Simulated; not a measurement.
Consider the redistribution: `C[O][GeH]([CH3])[SeH]` + `C[BH][GeH3]` → `C[O][GeH2][CH3]` + `C[B]([GeH3])[SeH]`.

Program: an electronic-structure code. Geometries: PBE0-D4/def2-TZVP. ΔE: electronic, gas phase. CCSD(T)/CBS adds triple-zeta CCSD(T) − MP2 to the extrapolated MP2 energy (def2 sets, frozen cores). DFT in def2-TZVPP. For Ge, Se outer-core shells are correlated without core-valence functions, which leaves a few kJ/mol of doubt a bond. Scalar relativity is left out up to krypton. Each species was taken in one conformer, which may not be the lowest.

(1) Is it downhill or uphill in electronic energy at CCSD(T)/CBS, and by how much? (Best estimate.)

(2) What do these levels give: r2SCAN-D4, ωB97X-V, ωB97M-V, B2PLYP, PBE, PBE0, MP2/def2-TZVPP, CCSD/def2-TZVPP, HF/def2-QZVPP, MP2/def2-QZVPP, HF/CBS(def2), MP2/CBS(def2)? (Best estimate.)

Largest T1 diagnostic among the species: 0.012.

Answers

(1) The program gave: Downhill: ΔE = -0.31 eV.

(2) Computed: r2SCAN-D4 -0.29, ωB97X-V -0.25, ωB97M-V -0.25, B2PLYP -0.28, PBE -0.32, PBE0 -0.30, MP2/def2-TZVPP -0.32, CCSD/def2-TZVPP -0.29, HF/def2-QZVPP -0.14, MP2/def2-QZVPP -0.32, HF/CBS(def2) -0.14, MP2/CBS(def2) -0.32 eV.

In def2-TZVPP, CCSD(T) changes the Hartree–Fock value by −0.17 eV (the triples alone add −0.03 eV) and MP2 changes it by −0.18 eV.

Wall-clock times of runs on species here: PBE0-D4/def2-TZVP vibrational analysis (2 runs), 90 s to 2.3 min each. They ran on 2 to 4 threads of Intel Xeon 6975P-C (where recorded). Some shared hosts; development build.
